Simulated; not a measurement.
Reactions of C2H7InSe (`[CH3][In]([CH3])[SeH]`).

Program: an electronic-structure code. Geometries: PBE0-D4/def2-TZVP. ΔE: electronic, gas phase. CCSD(T)/CBS is the MP2 limit (def2-TZVPP, def2-QZVPP) plus CCSD(T) − MP2 in def2-TZVPP, frozen cores. This one scheme is used for every species. Elements past krypton have def2 core potentials. For I, In, Se outer-core shells are correlated without core-valence functions, which leaves a few kJ/mol of doubt a bond. Scalar relativity is left out up to krypton. Each species was taken in one conformer, which may not be the lowest.

Task: Order these by ΔE at CCSD(T)/CBS, lowest first. (Best estimate.)
A. `[CH3][In]([CH3])[SeH]` + H₂Se → `[SeH][SeH]` + `[CH3][InH][CH3]`
B. `[CH3][In]([CH3])[SeH]` + `C[SiH](O)I` → `[CH3][In]([CH3])[I]` + `C[SiH](O)[SeH]`
C. `[CH3][In]([CH3])[SeH]` + `O[SiH3]` → `[CH3][In]([CH3])[O][SiH3]` + H₂Se
D. `[CH3][In]([CH3])[SeH]` + H₂O → `[CH3][In]([CH3])[OH]` + H₂Se
E. `[CH3][In]([CH3])[SeH]` + H₂S → `[CH3][In]([CH3])[SH]` + H₂Se

Result: B (-5.0 kcal/mol), E (+5.3 kcal/mol), C (+12.5 kcal/mol), D (+19.9 kcal/mol), A (+33.0 kcal/mol).

Largest T1 diagnostic: 0.014, for `[CH3][In]([CH3])[OH]`.

Wall-clock times of runs on species here: PBE0-D4/def2-TZVP vibrational analysis (12 runs), 0.8 s to 3.2 min each. They ran on 2 to 4 threads of various AMD EPYC, Arm Neoverse and Intel Xeon processors (where recorded), plus one NVIDIA H100 GPU for one of the runs. Some shared hosts and GPUs; development build.
